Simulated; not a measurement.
The numbers below are computed, except where a source is named.
Polarisability of neutral einsteinium, [Rn] 5f11 7s2, at imaginary frequency. Code: a radial shooting solver on a logarithmic mesh with Libxc functionals. Model: scalar-relativistic Kohn-Sham, LDA (Slater exchange, Perdew-Wang correlation), spin-polarised, spherical densities, finite nucleus; open shells are filled with parallel spins first (spin-orbit coupling, left out, can overturn this in heavy ions); Fermi nuclear charge, rms radius 5.85 fm (estimated from 0.836 A^(1/3) + 0.57 fm). Response by self-consistent Sternheimer equations with the Hartree and adiabatic LDA kernel, the relativistic mass of each level held fixed and spin-orbit coupling left out.

w (hartree),alpha1(iw) (bohr^3)
0.00266,113.6
0.0143,112.5
0.0360,107.1
0.0697,92.97
0.118,70.67
0.186,47.67
0.280,30.20
0.413,18.99
0.605,12.22
0.892,7.970
1.35,5.063
2.12,2.957
3.59,1.479
6.94,0.5590
17.5,0.1232

Static values: alpha1 = 113.6 bohr^3 (16.84 angstrom^3; uncoupled 205.5). C6 = 1597, triple-dipole C9 = 127200 atomic units. One-pole (London) frequency 4 C6 / (3 alpha1^2) = 0.165 hartree, against 0.142 for minus the highest occupied eigenvalue. Recommended static value: 118 bohr^3 (Schwerdtfeger and Nagle, 2023 table).

Time and hardware: the run behind this needed 2.1 s (wall time) on one thread (processor not recorded).
